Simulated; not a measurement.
Gas-phase electronic energies from the program, PBE0-D4/def2-TZVP geometries. CCSD(T)/CBS adds triple-zeta CCSD(T) − MP2 to the extrapolated MP2 energy (def2 sets, frozen cores). Functionals use def2-TZVPP. B3LYP here is the variant with VWN-RPA as its local correlation; programs differ in this. For Br outer-core shells are correlated without core-valence functions, which leaves a few kJ/mol of doubt a bond. Scalar relativity is left out up to krypton. Each species was taken in one conformer, which may not be the lowest.

Consider the ligand exchange at the Al–C bond: `N[CH]([AlH2])[SiH3]` + `O[SiH](O)Br` → `O[SiH](Br)[O][AlH2]` + `NC[SiH3]`.

```csv
level,ΔE (kcal/mol),difference from CCSD(T)/CBS
PBE-D4,-36.5,4.3
r2SCAN-D4,-39.9,0.9
PBE0-D4,-38.0,2.8
B3LYP-D4,-41.3,-0.5
ωB97X-V,-40.4,0.4
ωB97M-V,-39.8,1.0
B2PLYP,-42.3,-1.5
PBE,-37.0,3.8
r2SCAN,-40.0,0.8
PBE0,-38.5,2.3
B3LYP,-42.2,-1.4
HF/def2-TZVPP,-47.0,-6.2
MP2/def2-TZVPP,-41.3,-0.5
SCS-MP2/def2-TZVPP,-42.6,-1.8
CCSD/def2-TZVPP,-42.1,-1.3
CCSD(T)/def2-TZVPP,-41.1,-0.3
HF/def2-QZVPP,-47.5,-6.7
MP2/def2-QZVPP,-41.3,-0.5
SCS-MP2/def2-QZVPP,-42.6,-1.8
HF/CBS(def2),-47.6,-6.8
MP2/CBS(def2),-41.0,-0.2
CCSD/CBS(def2),-41.8,-1.0
CCSD(T)/CBS,-40.8,0
```

Largest T1 diagnostic among the species: 0.011.

In def2-TZVPP, CCSD(T) changes the Hartree–Fock value by +5.9 kcal/mol (the triples alone add +1.0 kcal/mol) and MP2 changes it by +5.7 kcal/mol. The D4 term adds +0.8 kcal/mol with B3LYP and +0.4 kcal/mol with PBE0; it sums over pairs of atoms, weighted by their polarisabilities, and B3LYP, whose exchange is more repulsive, gets the larger term. From PBE to PBE0 (25 % exact exchange), in def2-TZVPP and without D4, ΔE moves by −1.5 kcal/mol.

CCSD(T)/CBS has its own doubt, a few kJ/mol and more with outer-core shells, so smaller differences from it don't rank the levels.

Wall-clock times of runs on species here (7 to 12 atoms): PBE-D4/def2-TZVPP single point (4 runs), 2 to 3 s each on 2 to 4 threads; B3LYP-D4/def2-TZVPP single point (4 runs), 3.2 to 6 s each on 2 to 4 threads; MP2/def2-QZVPP single point (4 runs), 14 to 28 s each on 2 to 4 threads; PBE0-D4/def2-TZVP vibrational analysis (2 runs), 81 s to 2.4 min each on 2 threads. They ran on Arm Neoverse V1 or Arm Neoverse V2 (where recorded). Some hosts were shared, so the times are rough. The program was a development build.
